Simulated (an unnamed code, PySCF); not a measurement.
C4H13GeNO (SMILES CC[O][Ge]([CH3])([CH3])[NH2]), singlet, at a GFN2-xTB geometry. Base run: CASSCF(6,5)/STO-3G (PySCF).

Here is a job for PySCF.
```python
from pyscf import gto, scf, mcscf
import numpy

mol = gto.Mole()
mol.atom = '''
    C     2.472752   -0.646248   -1.244676
    C     2.216504    0.530292   -0.313795
    O     0.879775    0.957931   -0.313498
    Ge   -0.576043    0.025096    0.196120
    C    -1.210885   -1.144836   -1.282662
    C    -0.209054   -0.894066    1.922117
    N    -1.852127    1.300228    0.465273
    H     3.535019   -0.875373   -1.273523
    H     2.130619   -0.405639   -2.247896
    H     1.929373   -1.521255   -0.892161
    H     2.533916    0.265845    0.703317
    H     2.805128    1.396056   -0.640232
    H    -1.081376   -0.646377   -2.238565
    H    -0.670939   -2.086105   -1.310405
    H    -2.265171   -1.356260   -1.141397
    H     0.193714   -0.190882    2.645577
    H     0.505809   -1.701731    1.792687
    H    -1.129002   -1.307958    2.319022
    H    -2.139873    1.785811   -0.373688
    H    -1.603054    2.004914    1.146592
'''
mol.basis = 'sto-3g'
mol.charge = 0
mol.spin = 0
mol.verbose = 4
mol.build()

mf = scf.RHF(mol)
mf.kernel()
mc = mcscf.CASSCF(mf, 5, 6)
mc.fix_spin_(ss=0.0)
mc.kernel()
occ = numpy.linalg.eigvalsh(mc.fcisolver.make_rdm1(mc.ci, mc.ncas, mc.nelecas))[::-1]
ss = mc.fcisolver.spin_square(mc.ci, mc.ncas, mc.nelecas)[0]
print('natural occupations', occ.round(4), ' <S^2>', round(ss, 4))
```

Programs used: unnamed code, PySCF; a row that names a program was run with it.

Variants of this job, named by their change:

```
change                                                ΔE vs base (kcal/mol)                           natural occupations  <S^2> of the state
----------------------------------------------------  ---------------------  --------------------------------------------  ------------------
base                                                                  0.000                      2.00 1.98 1.97 0.03 0.02                0.00
active space = 2 electrons, 4 orbitals                                17.55                           1.98 0.02 0.00 0.00                0.00
active space = 2 electrons, 3 orbitals                                17.57                                1.98 0.02 0.00                0.00
active space = 8 electrons, 9 orbitals                               -15.43  1.98 1.98 1.97 1.97 0.03 0.02 0.02 0.02 0.00                0.00
orbitals = fixed (CASCI)                                              24.48                      2.00 2.00 1.99 0.01 0.00                0.00
solver = newton                                                         [?]                      2.00 1.98 1.97 0.03 0.02                0.00
code = unnamed; correction = SC-NEVPT2, all electrons                    [?]                                             -                   -
fix_spin_ = off                                                       0.000                      2.00 1.98 1.97 0.03 0.02                0.00
state_average = 2 states                                               2.99                                             -                   -
code = unnamed                                                         0.026                                             -                   -
active space = 10 electrons, 8 orbitals                                 [?]                                           [?]                0.00
```

Question: Fill in the missing entries.

Answer: 
- solver = newton, ΔE vs base (kcal/mol): 8.65
- code = unnamed; correction = SC-NEVPT2, all electrons, ΔE vs base (kcal/mol): -180.9
- active space = 10 electrons, 8 orbitals, ΔE vs base (kcal/mol): -0.98
- active space = 10 electrons, 8 orbitals, natural occupations: 2.00 2.00 1.99 1.98 1.97 0.03 0.02 0.02

Active orbitals are taken around the Fermi level unless the row says otherwise; CASSCF can end in different local minima, and two programs can end on different orbitals. State-averaged rows give the lowest state.
